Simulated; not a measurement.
Reactions of C5H10S (`C=CCSCC`).

Calculated with an electronic-structure code (gas phase, PBE0-D4/def2-TZVP geometries, no zero-point term in ΔE). CBS: MP2 limit from def2 TZ/QZ plus the TZ coupled-cluster correction, frozen cores. This one scheme is used for every species. For Ge outer-core shells are correlated without core-valence functions, which leaves a few kJ/mol of doubt a bond. Scalar relativity is left out up to krypton. One conformer a species, not always the lowest.

| reaction | MP2/CBS(def2) (kcal/mol) | CCSD(T)/CBS(def2) (kcal/mol) |
| --- | --- | --- |
| `C=CCSCC` + `O[Si](F)(F)F` → `C=CO[Si](F)(F)F` + `CCSC` | 14.4 | 12.3 |
| `C=CCSCC` + `[NH2][GeH3]` → `CC[NH][GeH3]` + `C=CCS` | 11.0 | 9.4 |
| `C=CCSCC` + `OCF` → `C=CCOCF` + `CCS` | 12.7 | 10.1 |
| `C=CCSCC` + benzene → `CCSCc1ccccc1` + ethylene | 0.2 | 1.0 |
| `C=CCSCC` + `[OH][AlH2]` → `C=CC[O][AlH2]` + `CCS` | 16.5 | 13.6 |
| `C=CCSCC` + H₂O → ethanol + `C=CCS` | 16.4 | 13.6 |
| `C=CCSCC` + `C=N` → `C=CN=C` + `CCSC` | 1.9 | 1.5 |

Largest T1 diagnostic: 0.013, for `C=CC[O][AlH2]`.

Wall-clock times of runs on species here: PBE0-D4/def2-TZVP vibrational analysis (14 runs), 0.8 s to 2.3 min each. They ran on 2 to 4 threads of various AMD EPYC, Arm Neoverse and Intel Xeon processors (where recorded), plus one NVIDIA H100 GPU for 2 of the runs. Some shared hosts and GPUs; development build.
